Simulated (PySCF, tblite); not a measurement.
Isomers of C6H12O3Si, one GFN2-xTB conformer each. Single-point energies are computed at PBE0/pcSseg-1 (PySCF, gas phase, no added dispersion term), electronic only.

```
                   SMILES  GFN2-xTB relative energy (kJ/mol)
O=CCO[C@@H]1CC[Si@H](O)C1                               57.5
 C[Si]1(C)C[C@H](OC=O)CO1                                0.0
```

Conformers: `[O:1]=[CH:2][CH2:3][O:4][C@@H:5]1[CH2:6][CH2:7][Si@H:8]([OH:9])[CH2:10]1` with O1–C2–C3–O4 -165°, C2–C3–O4–C5 73°, C3–O4–C5–C6 -159°, C7–Si8–O9–H -49°, O4–C5–C6–C7 -66°, C5–C6–C7–Si8 -33°, C6–C7–Si8–O9 125°, C7–Si8–C10–C5 22°; `[CH3:1][Si:2]1([CH3:3])[CH2:4][C@H:5]([O:6][CH:7]=[O:8])[CH2:9][O:10]1` with C4–C5–O6–C7 159°, C5–O6–C7–O8 0°, C1–Si2–C4–C5 -92°, Si2–C4–C5–O6 83°, C4–C5–C9–O10 36°, C5–C9–O10–Si2 -18°.

Q: What does PBE0/pcSseg-1 give for the same structures?

A: 
```
                   SMILES  PBE0/pcSseg-1 E (Eh)  PBE0/pcSseg-1 (kJ/mol)  GFN2-xTB (kJ/mol)  point group
 C[Si]1(C)C[C@H](OC=O)CO1            -750.39530                     0.0                0.0           C1
O=CCO[C@@H]1CC[Si@H](O)C1            -750.35141                   115.2               57.5           C1
```

Both levels put the same isomer lowest. As drawn, the lower has a C(=O)–O unit, which the higher lacks; the higher has an O–H bond, which the lower lacks.

Q: Which frontier levels, dipoles and rotational constants go with these structures?

A: 
```json
{"SMILES": "C[Si]1(C)C[C@H](OC=O)CO1", "HOMO (eV, PBE0/pcSseg-1)": "-7.75", "LUMO (eV)": "0.18", "dipole (D)": "2.57", "A, B, C (MHz)": "2447, 693.8, 644.1"}
{"SMILES": "O=CCO[C@@H]1CC[Si@H](O)C1", "HOMO (eV, PBE0/pcSseg-1)": "-7.40", "LUMO (eV)": "-1.04", "dipole (D)": "1.40", "A, B, C (MHz)": "2276, 610.4, 552.2"}
```

Q: What happens when harmonic zero-point energies from GFN2-xTB frequencies are added?

A: 
```json
{"SMILES": "C[Si]1(C)C[C@H](OC=O)CO1", "ZPE (kJ/mol)": "457.7", "electronic (kJ/mol)": "0.0", "with ZPE (kJ/mol)": "0.0"}
{"SMILES": "O=CCO[C@@H]1CC[Si@H](O)C1", "ZPE (kJ/mol)": "451.8", "electronic (kJ/mol)": "115.2", "with ZPE (kJ/mol)": "109.3"}
```

The zero-point energies span 5.9 kJ/mol. The order is unchanged.

Wall time of the runs with 22 atoms in the input: PBE0/pcSseg-1 NMR shielding in PySCF (2 runs), 1.8 min each. They ran on one thread of Arm Neoverse N1. Each time covers all that its run computed. The hosts were shared with other jobs, which can slow a run.
